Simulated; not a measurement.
Stepwise reaction of `CB([SeH])[SeH]` with hydrogen chloride, as a gas-phase model of exchange steps in deposition or etching. ΔE in kJ/mol.

Isolated molecules relaxed with PBE0-D4/def2-TZVP; ΔE leaves out vibrations. CBS: MP2 limit from def2 TZ/QZ plus the TZ coupled-cluster correction, frozen cores. This one scheme is used for every species. Functionals use def2-TZVPP. B3LYP here is the variant with VWN-RPA as its local correlation; programs differ in this. For Se outer-core shells are correlated without core-valence functions, which leaves a few kJ/mol of doubt a bond. Scalar relativity is left out up to krypton. One conformer a species, not always the lowest.

| step | reaction | PBE-D4 | B3LYP-D4 | ωB97M-V | CCSD(T)/CBS |
| --- | --- | --- | --- | --- | --- |
| 2 | `CB(Cl)[SeH]` + HCl → `CB(Cl)Cl` + H₂Se | -14.8 | -18.5 | -21.1 | -12.6 |

(1) Give the row of step 1, `CB([SeH])[SeH]` + HCl → `CB(Cl)[SeH]` + H₂Se. (An estimate is asked.)

(2) By hand: ΔE of the 2 steps together at CCSD(T)/CBS.

## Answers

(1) Computed: 
```json
{"step": "1", "reaction": "`CB([SeH])[SeH]` + HCl → `CB(Cl)[SeH]` + H₂Se", "PBE-D4": "-16.2", "B3LYP-D4": "-19.7", "ωB97M-V": "-21.7", "CCSD(T)/CBS": "-13.2"}
```

(2) (-13.2) + (-12.6) = -25.8 kJ/mol, or -12.9 kJ/mol a step.

In ΔE the steps differ by no more than 0.6 kJ/mol. All are downhill at CCSD(T)/CBS. PBE-D4 differs from CCSD(T)/CBS by -3.0 to -2.2 kJ/mol a step. Isolated molecules leave out the surface, adducts and barriers. Largest T1 diagnostic: 0.011.

Wall times of runs on species here (2 to 9 atoms): PBE-D4/def2-TZVPP single point (5 runs), 0.25 to 3.9 s each; PBE0-D4/def2-TZVP vibrational analysis (4 runs), 1.5 to 99 s each. They ran on 2 to 4 threads of AMD EPYC 7R13 or Arm Neoverse V1 (where recorded). Some hosts were shared, so the times are rough. The program was a development build.
